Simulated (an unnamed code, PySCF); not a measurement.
Energy difference R1 → P1, each structure at its B3LYP-D3(BJ)/def2-TZVP stationary point, reached from a drawn start; harmonic modes at that level show minima.
P1, C3H8Cl (SMILES CCC.[Cl]) (charge 0, multiplicity 2, Z-matrix in Å and degrees):
```
C
H 1 1.0919
H 1 1.2046 2 100.76
C 1 1.5080 2 113.02 3 -112.45
H 4 1.0898 1 111.69 2 51.70
H 4 1.0910 5 108.54 1 -122.98
H 4 1.0959 5 107.89 6 -116.46
C 1 1.5080 2 113.02 3 112.45
H 8 1.0898 1 111.69 2 -51.70
H 8 1.0910 9 108.54 1 122.98
H 8 1.0959 9 107.89 10 116.46
Cl 3 1.6796 2 145.28 1 -180.00
```
R1, C3H8Cl (SMILES CCC.[Cl]) (charge 0, multiplicity 2, Z-matrix in Å and degrees):
```
C
H 1 1.0923
H 1 1.0923 2 106.76
C 1 1.5119 2 109.66 3 118.74
H 4 1.0907 1 113.85 2 57.67
H 4 1.0907 5 110.39 1 -129.49
H 4 1.1525 5 104.43 6 -111.72
C 1 1.5331 2 109.62 3 -118.66
H 8 1.0914 1 110.54 2 58.44
H 8 1.0919 9 107.98 1 -121.80
H 8 1.0919 9 107.98 10 -116.39
Cl 7 1.8106 5 144.25 4 177.72
```

P less R. No zero-point or thermal terms; open shells are unrestricted. One arrangement of each flexible species, with no search for the lowest. No counterpoise correction.

Frozen-core correlation throughout. CBS(a, b) extrapolates the correlation energy as X⁻³ and adds the Hartree–Fock energy of set b.

Codes used: unnamed code (Gaussian basis) for Hartree–Fock, density functionals and correlated methods; PySCF for the D3/D4 terms. All values are computed, each at the level named.

PBE/def2-TZVPPD gives -177.6 meV for the reaction energy.

Problem. Predict the shift from PBE, with its sign, for: PBE-D3(BJ)/def2-TZVPPD, r2SCAN/def2-TZVPPD, B3LYP/def2-TZVPPD, wB97M-V/def2-TZVPPD, B2PLYP/def2-TZVPPD, MP2/CBS(aug-cc-pV(T+d)Z, aug-cc-pV(Q+d)Z), MP2/CBS(aug-cc-pV(T+d)Z, aug-cc-pV(Q+d)Z) + ΔCCSD(T)/aug-cc-pV(D+d)Z.

Solution. PBE-D3(BJ)/def2-TZVPPD -12.7; r2SCAN/def2-TZVPPD -15.0; B3LYP/def2-TZVPPD 61.4; wB97M-V/def2-TZVPPD 62.3; B2PLYP/def2-TZVPPD 64.9; MP2/CBS(aug-cc-pV(T+d)Z, aug-cc-pV(Q+d)Z) 56.6; MP2/CBS(aug-cc-pV(T+d)Z, aug-cc-pV(Q+d)Z) + ΔCCSD(T)/aug-cc-pV(D+d)Z 79.2 meV. 5 of 7 lie above PBE; the widest gap is to MP2/CBS(aug-cc-pV(T+d)Z, aug-cc-pV(Q+d)Z) + ΔCCSD(T)/aug-cc-pV(D+d)Z.

The unnamed code is a first-principles code.
